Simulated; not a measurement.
Results at the PBE0-D4/def2-TZVP geometry: LUMO energy (ωB97M-V/def2-TZVPP) 0.63 eV; LUMO energy (B3LYP/def2-TZVPP) -1.35 eV; zero-point energy (PBE0-D4/def2-TZVP) 128.8 kJ/mol.

Each molecule was computed in one conformer, which needn't be the lowest.

Task: Which molecule gave them?
A. `C#C[SiH2]C(=O)O`
B. `F[C]1=C[CH2][Zn]1`
C. `[F][Zn][C]1=CC1`
D. `B[N]1[CH2][AlH]1`

Result: C. The others give `F[C]1=C[CH2][Zn]1`: -0.79, -2.72, 129.1; `B[N]1[CH2][AlH]1`: 0.13, -1.70, 156.2; `C#C[SiH2]C(=O)O`: 1.21, -1.17, 159.0.

B3LYP here is the variant with VWN-RPA as its local correlation; programs differ in this.

Wall-clock times of runs on species here: PBE0-D4/def2-TZVP vibrational analysis (4 runs), 61 s to 2.9 min each. They ran on 2 to 4 threads of various AMD EPYC, Arm Neoverse and Intel Xeon processors. Shared hosts; development build.
